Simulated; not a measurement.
Task: All-electron atom: Ts in [Rn] 5f14 6d10 7s2 7p5 (a chosen configuration; the ground configuration is not known). All-electron calculation, scalar-relativistic Kohn-Sham, r2SCAN, spin-polarised, spherical densities, finite nucleus; open shells are filled with parallel spins first (spin-orbit coupling, left out, can overturn this in heavy ions); meta-GGA in the generalised Kohn-Sham scheme; Fermi nuclear charge, rms radius 6.13 fm (estimated from 0.836 A^(1/3) + 0.57 fm). Program: a radial shooting solver on a logarithmic mesh with Libxc functionals. Some entries of the table are withheld. Estimate them.

orbital,occ.,eigenvalue (eV),<r> (bohr)
1s up,1,-217488.6,0.008965
1s down,1,-217488.6,0.008965
2s up,1,-45368.69,0.03773
2s down,1,-45368.69,0.03773
2p up,3,-32884.56,0.03920
2p down,3,-32884.56,0.03920
3s up,1,-12326.14,0.09918
3s down,1,-12326.14,0.09918
3p up,3,-9011.519,0.1105
3p down,3,-9011.513,0.1105
3d up,5,-7184.339,0.1026
3d down,5,-7184.333,0.1026
4s up,1,-3623.416,0.2115
4s down,1,-3623.405,0.2115
4p up,3,-2552.006,0.2413
4p down,3,-2551.996,0.2413
4d up,5,-1855.738,0.2498
4d down,5,-1855.727,0.2498
4f up,7,-1235.103,0.2361
4f down,7,-1235.091,0.2361
5s up,1,-993.4931,0.4155
5s down,1,-993.4618,0.4155
5p up,3,-635.3189,0.4857
5p down,3,-635.2956,0.4857
5d up,5,-376.4745,0.5440
5d down,5,-376.4484,0.5439
6s up,1,-208.6749,0.8243
6s down,1,-208.6055,0.8244
5f up,7,-142.2105,0.6251
5f down,7,-142.1745,0.6251
6p up,3,-105.2713,1.027
6p down,3,-105.2447,1.027
6d up,5,-32.0878,1.352
6d down,5,-31.9913,1.347
7s up,1,(1),1.887
7s down,1,(2),1.872
7p up,3,-6.7375,2.824
7p down,2,-5.9612,2.858

Result: 
(1) 7s up eigenvalue (eV): -25.5586
(2) 7s down eigenvalue (eV): -25.0495

Timing: the run behind this took 0.43 s on one thread (processor not recorded).
